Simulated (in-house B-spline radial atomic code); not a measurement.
Radial electron density of Am³⁺, [Kr] 4d10 4f14 5s2 (5p1/2)1 (5p3/2)4 (5d3/2)3 (5d5/2)6 5f7 6s2 6p6 7s1. Method: Dirac-Kohn-Sham PBE, spherical fractional occupations, Fermi nucleus of rms radius 5.9048 fm. Calculated with an all-electron radial atomic-structure program (B-spline basis).

Columns: r (bohr), 4πr²n(r) (electrons per bohr), bar.

```
0.000265    4.332 #
0.000334    6.099 #
 0.00042    8.479 ##
0.000529    11.72 ###
0.000666    16.04 ####
0.000839    21.78 #####
 0.00106    29.39 #######
 0.00133    38.83 #########
 0.00167    50.64 ############
 0.00211    65.34 ################
 0.00265    81.96 ####################
 0.00334    100.4 ########################
 0.00421      119 ############################
  0.0053    135.2 ################################
 0.00667    146.4 ###################################
 0.00839    150.1 ####################################
  0.0106    145.8 ###################################
  0.0133    137.1 #################################
  0.0168      131 ###############################
  0.0211    136.3 ################################
  0.0266    155.4 #####################################
  0.0334    177.6 ##########################################
  0.0421    184.8 ############################################
   0.053    169.1 ########################################
  0.0667    150.9 ####################################
   0.084    158.4 ######################################
   0.106    179.7 ###########################################
   0.133    168.9 ########################################
   0.168    127.4 ##############################
   0.211    115.3 ###########################
   0.266    131.9 ###############################
   0.335      115 ###########################
   0.421    69.44 #################
   0.531    44.94 ###########
   0.668    40.04 ##########
   0.841     31.1 #######
    1.06    20.93 #####
    1.33    14.32 ###
    1.68    8.397 ##
    2.11    3.759 #
    2.66    1.393 
    3.35   0.5321 
    4.22   0.1709 
    5.31  0.03171 
    6.69 0.002518 
    8.42 7.156e-05 
    10.6 5.522e-07
```

On this grid the curve has 4 maxima, near 0.00839, 0.0421, 0.106, 0.266 bohr.

The 5p3/2 radial function P(r) = rR(r), positive near the nucleus, with its small component Q(r) (sign convention: Q ≈ (P' + κP/r)/2c):

| r (bohr) | P | Q |
| --- | --- | --- |
| 0.000666 | 0.001656 | -0.0002971 |
| 0.00106 | 0.003884 | -0.0006982 |
| 0.00167 | 0.008844 | -0.001594 |
| 0.00265 | 0.02004 | -0.003626 |
| 0.00421 | 0.04423 | -0.008057 |
| 0.00667 | 0.09275 | -0.01711 |
| 0.0106 | 0.1811 | -0.03421 |
| 0.0168 | 0.3097 | -0.06138 |
| 0.0266 | 0.4187 | -0.09265 |
| 0.0421 | 0.329 | -0.1029 |
| 0.0667 | -0.1343 | -0.05539 |
| 0.106 | -0.5821 | 0.03421 |
| 0.168 | -0.01805 | 0.05255 |
| 0.266 | 0.8338 | -0.02065 |
| 0.421 | -0.2249 | -0.03006 |
| 0.668 | -1.425 | 0.01426 |
| 1.06 | -0.7154 | 0.01239 |
| 1.68 | -0.08558 | 0.001545 |
| 2.66 | -0.001794 | 3.138e-05 |

Timing: the calculation behind this needed 1.6 s of wall time on one thread (processor not recorded).
